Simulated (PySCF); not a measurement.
**Finite-field polarisability of In- (indium, charge -1)**

[Kr] 4d10 5s2 5p2, high-spin 3P determinant. Computed with PySCF 2.14 in aug-cc-pVTZ-PP with ECP28MDF, with a scalar-relativistic core potential. Frozen: 4s2 4p6 4d10. Energy changes in a uniform field (μhartree):

```json
{"axis": "x", "F (au)": "0.001", "HF": "-95.812", "MP2": "-91.702", "CCSD": "-94.688", "CCSD(T)": "-95.197"}
{"axis": "x", "F (au)": "0.002", "HF": "-383.310", "MP2": "-366.859", "CCSD": "-378.777", "CCSD(T)": "-380.802"}
{"axis": "y", "F (au)": "0.00063", "HF": "-99.204", "MP2": "-89.705", "CCSD": "-94.136", "CCSD(T)": "-94.196"}
{"axis": "y", "F (au)": "0.00126", "HF": "-399.417", "MP2": "-359.052", "CCSD": "-377.524", "CCSD(T)": "-377.563"}
{"axis": "z", "F (au)": "0.00063", "HF": "-99.204", "MP2": "-89.705", "CCSD": "-94.136", "CCSD(T)": "-94.196"}
{"axis": "z", "F (au)": "0.00126", "HF": "-399.417", "MP2": "-359.052", "CCSD": "-377.524", "CCSD(T)": "-377.563"}
```

Derive α along x at CCSD(T) from the two fields.

With ΔE = −αF²/2 − γF⁴/24, α = −(16 ΔE(F) − ΔE(2F))/(6F²) = 190.4 bohr³.

And the mean polarisability at each level?

HF 396.4, MP2 362.4, CCSD 379.1, CCSD(T) 379.7 bohr³.

The polarisability of an anion needs two sets of diffuse s and p functions; this basis lacks them, so these values show the method and not the converged property.
